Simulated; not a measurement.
Values are calculated unless marked as measured or tabulated.
Sg, configuration [Rn] 5f14 6d5 7s1 (not the ground configuration). Code: a radial shooting solver on a logarithmic mesh with Libxc functionals. Model: scalar-relativistic Kohn-Sham, BLYP, spin-unpolarised, spherical densities, finite nucleus; Fermi nuclear charge, rms radius 5.97 fm (estimated from 0.836 A^(1/3) + 0.57 fm).

Normalised radial functions P(r) = r R(r), r in bohr:

r	5p	5d	6p
0.0004731	0.0033	0.0000	0.0013
0.0007585	0.0069	0.0000	0.0028
0.001226	0.0144	0.0001	0.0058
0.001965	0.0295	0.0004	0.0120
0.00315	0.0597	0.0012	0.0242
0.005051	0.1171	0.0040	0.0476
0.008162	0.2192	0.0134	0.0890
0.01309	0.3642	0.0420	0.1478
0.02098	0.4893	0.1201	0.1983
0.0339	0.3899	0.2970	0.1570
0.05436	-0.1434	0.5421	-0.0606
0.08714	-0.6737	0.5425	-0.2719
0.1397	-0.0151	-0.1654	0.0075
0.2258	0.9535	-0.8433	0.3716
0.362	-0.4675	0.2148	-0.2683
0.5803	-1.5843	1.4406	-0.3613
0.9378	-0.5719	0.8255	0.7767
1.503	-0.0432	0.1325	0.8937
2.41	-0.0004	0.0048	0.2947
3.864	0.0000	0.0000	0.0304
6.245	0.0000	0.0000	0.0006
10.01	0.0000	0.0000	0.0000

5p: eigenvalue -370.74 eV, 3 radial nodes at r = 0.0492, 0.140, 0.326 bohr, <r> = 0.579 bohr, 90 % of the charge inside 0.821 bohr. 5d: eigenvalue -191.92 eV, 2 radial nodes at r = 0.129, 0.341 bohr, <r> = 0.661 bohr, 90 % of the charge inside 0.957 bohr. 6p: eigenvalue -39.205 eV, 4 radial nodes at r = 0.0490, 0.139, 0.313, 0.682 bohr, <r> = 1.38 bohr, 90 % of the charge inside 1.98 bohr.

The calculation behind this took 0.19 s of wall time on one thread (processor not recorded).
